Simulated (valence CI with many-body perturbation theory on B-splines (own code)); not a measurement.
## Sensitivity of CI+MBPT for Ts⁴⁴⁺

Calculated by relativistic CI+MBPT: five valence electrons over a frozen Dirac-Fock core [Xe] 4f14, radial functions for each j: 6 s, 6 p, 5 d, 5 f, 1 g, with the one-electron correlation potential Σ1, the two-electron term Σ2, the three-electron term Σ3, Breit, model QED; selected CI, second order for the rest (own B-spline code, finite nucleus).

The last digits are not significant, and no measured levels were compared; by estimate large intervals hold to a few tenths of a per cent, small ones and those within an open d or f shell to about a per cent. Only levels of the ground parity were solved; by the run's estimate the other parity begins above the list, which can be wrong where configurations are misplaced. The start configuration was taken from a lighter ion of the sequence.

The reference run has the lowest level (5d3/2^4 5d5/2) J=5/2 and an ionisation energy of 1713.96 eV. Its largest variational space holds 10000 state functions.

Levels are named by their leading jj configuration (3d3/2^4 stands for four electrons in 3d with j = 3/2), which in mixed levels can hold well under half, so a name can repeat and another be missing. Letters in brackets count levels of one name in rising energy.

Changed runs:
A. factor on the speed of light 1 → 10; QED terms on → off; box radius (bohr) 4.1877 → 1.67
B. QED terms on → off
C. scale of Σ1 1 → 0
D. start configuration 5d5 → 5s5 (bad on purpose)

Excitation energies of the reference run in cm⁻¹, and shifts in cm⁻¹:

| Level | Reference | B | C |
| --- | --- | --- | --- |
| (5d3/2^3 5d5/2^2) J=5/2 [a] | 378827 | -808 | -2747 |
| (5d3/2^3 5d5/2^2) J=7/2 [a] | 410836 | -805 | -2740 |
| (5d3/2^3 5d5/2^2) J=3/2 [a] | 415539 | -806 | -2733 |
| (5d3/2^3 5d5/2^2) J=11/2 | 419153 | -805 | -2746 |
| (5d3/2^3 5d5/2^2) J=9/2 | 432071 | -807 | -2668 |
| (5d3/2^3 5d5/2^2) J=5/2 [b] | 442354 | -810 | -2758 |
| (5d3/2^3 5d5/2^2) J=7/2 [b] | 453533 | -807 | -2754 |
| (5d3/2^3 5d5/2^2) J=1/2 | 454968 | -818 | -2782 |
| (5d3/2^3 5d5/2^2) J=3/2 [b] | 505839 | -818 | -2771 |
| (5d3/2^2 5d5/2^3) J=5/2 [a] | 785759 | -1610 | -5467 |
| (5d3/2^2 5d5/2^3) J=7/2 [a] | 812318 | -1613 | -5483 |
| (5d3/2^2 5d5/2^3) J=11/2 | 817642 | -1613 | -5487 |
| Ionisation energy (eV) | 1713.96 | -0.034 | -2.43 |

Run A ends with another lowest level, (5d3/2^2 5d5/2^3) J=5/2, and an ionisation energy of 1736.93 eV.

Run D: It gave no result: a shell was given more electrons than it holds. The program said: "a valence shell holds more than 4l+2 electrons".

Run times: 4 of the runs behind this took 2.1 to 2.4 min of wall time each, on one thread of Arm Neoverse N1. The hosts were shared, so the times are rough.
